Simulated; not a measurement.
The numbers below are computed, except where a source is named.
All-electron atom: Es49+ in [Kr] 4d10 4f4. Code: a radial shooting solver on a logarithmic mesh with Libxc functionals. Model: Dirac Kohn-Sham, LB94 model potential, spin-unpolarised, spherical densities, finite nucleus; open shells fill j = l - 1/2 first; Fermi nuclear charge, rms radius 5.85 fm (estimated from 0.836 A^(1/3) + 0.57 fm).

Unscreened Slater integrals over Kohn-Sham orbitals (cm^-1). Large and small components are both included. Empty in this configuration: 4f7/2.

F0(4f5/2,4f5/2): 735620
F2(4f5/2,4f5/2): 393110
F4(4f5/2,4f5/2): 257480
F0(4f5/2,4d5/2): 688860
F2(4f5/2,4d5/2): 338880
F4(4f5/2,4d5/2): 218550
G1(4f5/2,4d5/2): 332500
G3(4f5/2,4d5/2): 232320
G5(4f5/2,4d5/2): 171550
F0(4f5/2,4d3/2): 700540
F2(4f5/2,4d3/2): 347150
G1(4f5/2,4d3/2): 353600
G3(4f5/2,4d3/2): 244680
F0(4f5/2,4p3/2): 684400
F2(4f5/2,4p3/2): 338610
G2(4f5/2,4p3/2): 254490
G4(4f5/2,4p3/2): 189230
F0(4f5/2,4f7/2): 730380
F2(4f5/2,4f7/2): 391090
F4(4f5/2,4f7/2): 256340
G2(4f5/2,4f7/2): 385730
G4(4f5/2,4f7/2): 252980
G6(4f5/2,4f7/2): 185510
F0(4d5/2,4d5/2): 662350
F2(4d5/2,4d5/2): 336400
F4(4d5/2,4d5/2): 228760
F0(4d5/2,4d3/2): 672140
F2(4d5/2,4d3/2): 339990
G2(4d5/2,4d3/2): 336510
G4(4d5/2,4d3/2): 228960
F0(4d5/2,4p3/2): 658170
F2(4d5/2,4p3/2): 335280
G1(4d5/2,4p3/2): 413260
G3(4d5/2,4p3/2): 265380
F0(4d5/2,4f7/2): 684680
F2(4d5/2,4f7/2): 339250
F4(4d5/2,4f7/2): 219600
G1(4d5/2,4f7/2): 337530
G3(4d5/2,4f7/2): 235740
G5(4d5/2,4f7/2): 174050
F0(4d3/2,4d3/2): 682610
F2(4d3/2,4d3/2): 344740
F0(4d3/2,4p3/2): 667610
F2(4d3/2,4p3/2): 337880
G1(4d3/2,4p3/2): 408200
G3(4d3/2,4p3/2): 263320
F0(4d3/2,4f7/2): 696110
F2(4d3/2,4f7/2): 347240
G3(4d3/2,4f7/2): 244500
G5(4d3/2,4f7/2): 179750
F0(4p3/2,4p3/2): 656120
F2(4p3/2,4p3/2): 339580
F0(4p3/2,4f7/2): 680410
F2(4p3/2,4f7/2): 339220
G2(4p3/2,4f7/2): 258160
G4(4p3/2,4f7/2): 191750
F0(4f7/2,4f7/2): 725300
F2(4f7/2,4f7/2): 389290
F4(4f7/2,4f7/2): 255380
F6(4f7/2,4f7/2): 187290

Cost: the calculation behind this took 0.16 s of wall time on one thread (processor not recorded).
